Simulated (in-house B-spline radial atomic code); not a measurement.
Successive ionisation energies of berkelium; each step leads to the configuration of the next row (after the last: bare). NIST's values go from ground level to ground level; the uncertainty of those that are theory runs from under 0.1 % in few-electron ions to several per cent in heavy many-electron ones. Computed with an all-electron radial atomic-structure program (B-spline basis): non-relativistic Hartree-Fock, average of the configuration, point nuclei.

This level leaves out relativity, spin-orbit splitting included, which matters for heavy ions.

```json
{"ion": "Bk78+", "configuration": "[Ar] 3d1", "ionisation energy (eV)": "10204.8", "tabulated value (eV)": "10480", "tabulated kind": "tabulated theory", "computed minus tabulated (eV)": "-275", "highest orbital": "3d", "largest mean radius (bohr)": "0.15161"}
{"ion": "Bk79+", "configuration": "[Ne] 3s2 3p6", "ionisation energy (eV)": "10708.0", "tabulated value (eV)": "11020", "tabulated kind": "tabulated theory", "computed minus tabulated (eV)": "-312", "highest orbital": "3p", "largest mean radius (bohr)": "0.15105"}
{"ion": "Bk80+", "configuration": "[Ne] 3s2 3p5", "ionisation energy (eV)": "10871.5", "tabulated value (eV)": "11190", "tabulated kind": "tabulated theory", "computed minus tabulated (eV)": "-319", "highest orbital": "3p", "largest mean radius (bohr)": "0.15064"}
{"ion": "Bk81+", "configuration": "[Ne] 3s2 3p4", "ionisation energy (eV)": "11035.8", "tabulated value (eV)": "11380", "tabulated kind": "tabulated theory", "computed minus tabulated (eV)": "-344", "highest orbital": "3p", "largest mean radius (bohr)": "0.15023"}
{"ion": "Bk82+", "configuration": "[Ne] 3s2 3p3", "ionisation energy (eV)": "11201.0", "tabulated value (eV)": "11550", "tabulated kind": "tabulated theory", "computed minus tabulated (eV)": "-349", "highest orbital": "3p", "largest mean radius (bohr)": "0.14983"}
{"ion": "Bk83+", "configuration": "[Ne] 3s2 3p2", "ionisation energy (eV)": "11367.0", "tabulated value (eV)": "13090", "tabulated kind": "tabulated theory", "computed minus tabulated (eV)": "-1723", "highest orbital": "3p", "largest mean radius (bohr)": "0.14942"}
{"ion": "Bk84+", "configuration": "[Ne] 3s2 3p1", "ionisation energy (eV)": "11533.9", "tabulated value (eV)": "13300", "tabulated kind": "tabulated theory", "computed minus tabulated (eV)": "-1766", "highest orbital": "3p", "largest mean radius (bohr)": "0.14902"}
{"ion": "Bk85+", "configuration": "[Ne] 3s2", "ionisation energy (eV)": "11850.0", "tabulated value (eV)": "13720", "tabulated kind": "tabulated theory", "computed minus tabulated (eV)": "-1870", "highest orbital": "3s", "largest mean radius (bohr)": "0.14862"}
{"ion": "Bk86+", "configuration": "[Ne] 3s1", "ionisation energy (eV)": "12014.3", "tabulated value (eV)": "13910", "tabulated kind": "tabulated theory", "computed minus tabulated (eV)": "-1896", "highest orbital": "3s", "largest mean radius (bohr)": "0.14818"}
{"ion": "Bk87+", "configuration": "[He] 2s2 2p6", "ionisation energy (eV)": "?", "tabulated value (eV)": "?", "tabulated kind": "tabulated theory", "computed minus tabulated (eV)": "?", "highest orbital": "?", "largest mean radius (bohr)": "?"}
{"ion": "Bk88+", "configuration": "[He] 2s2 2p5", "ionisation energy (eV)": "28239.3", "tabulated value (eV)": "28800", "tabulated kind": "tabulated theory", "computed minus tabulated (eV)": "-561", "highest orbital": "2p", "largest mean radius (bohr)": "0.063825"}
{"ion": "Bk89+", "configuration": "[He] 2s2 2p4", "ionisation energy (eV)": "?", "tabulated value (eV)": "?", "tabulated kind": "tabulated theory", "computed minus tabulated (eV)": "?", "highest orbital": "?", "largest mean radius (bohr)": "?"}
{"ion": "Bk90+", "configuration": "[He] 2s2 2p3", "ionisation energy (eV)": "29120.8", "tabulated value (eV)": "29800", "tabulated kind": "tabulated theory", "computed minus tabulated (eV)": "-679", "highest orbital": "2p", "largest mean radius (bohr)": "0.063427"}
{"ion": "Bk91+", "configuration": "[He] 2s2 2p2", "ionisation energy (eV)": "29565.8", "tabulated value (eV)": "35500", "tabulated kind": "tabulated theory", "computed minus tabulated (eV)": "-5934", "highest orbital": "2p", "largest mean radius (bohr)": "0.06323"}
{"ion": "Bk92+", "configuration": "[He] 2s2 2p1", "ionisation energy (eV)": "30013.5", "tabulated value (eV)": "36200", "tabulated kind": "tabulated theory", "computed minus tabulated (eV)": "-6187", "highest orbital": "2p", "largest mean radius (bohr)": "0.063034"}
{"ion": "Bk93+", "configuration": "[He] 2s2", "ionisation energy (eV)": "30569.3", "tabulated value (eV)": "37000", "tabulated kind": "tabulated theory", "computed minus tabulated (eV)": "-6431", "highest orbital": "2s", "largest mean radius (bohr)": "0.062839"}
{"ion": "Bk94+", "configuration": "[He] 2s1", "ionisation energy (eV)": "30960.6", "tabulated value (eV)": "37457.6", "tabulated kind": "tabulated theory", "computed minus tabulated (eV)": "-6497", "highest orbital": "2s", "largest mean radius (bohr)": "0.062658"}
{"ion": "Bk95+", "configuration": "1s2", "ionisation energy (eV)": "?", "tabulated value (eV)": "?", "tabulated kind": "tabulated theory", "computed minus tabulated (eV)": "?", "highest orbital": "?", "largest mean radius (bohr)": "?"}
{"ion": "Bk96+", "configuration": "1s1", "ionisation energy (eV)": "128016.0", "tabulated value (eV)": "149398", "tabulated kind": "tabulated theory", "computed minus tabulated (eV)": "-21382", "highest orbital": "1s", "largest mean radius (bohr)": "0.015464"}
```

Question: Fill in the row of Bk87+.

Answer: ionisation energy (eV): 27802.7; tabulated value (eV): 28380; computed minus tabulated (eV): -577; highest orbital: 2p; largest mean radius (bohr): 0.064026.

Question: Fill in the row of Bk89+.

Answer: ionisation energy (eV): 28678.7; tabulated value (eV): 29300; computed minus tabulated (eV): -621; highest orbital: 2p; largest mean radius (bohr): 0.063626.

Question: Fill in the row of Bk95+.

Answer: ionisation energy (eV): 126369.3; tabulated value (eV): 146917; computed minus tabulated (eV): -20548; highest orbital: 1s; largest mean radius (bohr): 0.015524.

Question: Where is the largest jump?

Answer: From Bk94+ to Bk95+, by a factor of 4.08 (30961 to 126370 eV); the highest orbital goes from 2s to 1s.

Timing: 19 timed runs behind this took 0.02 to 0.08 s of wall time each (median 0.03 s), on one thread (processor not recorded).
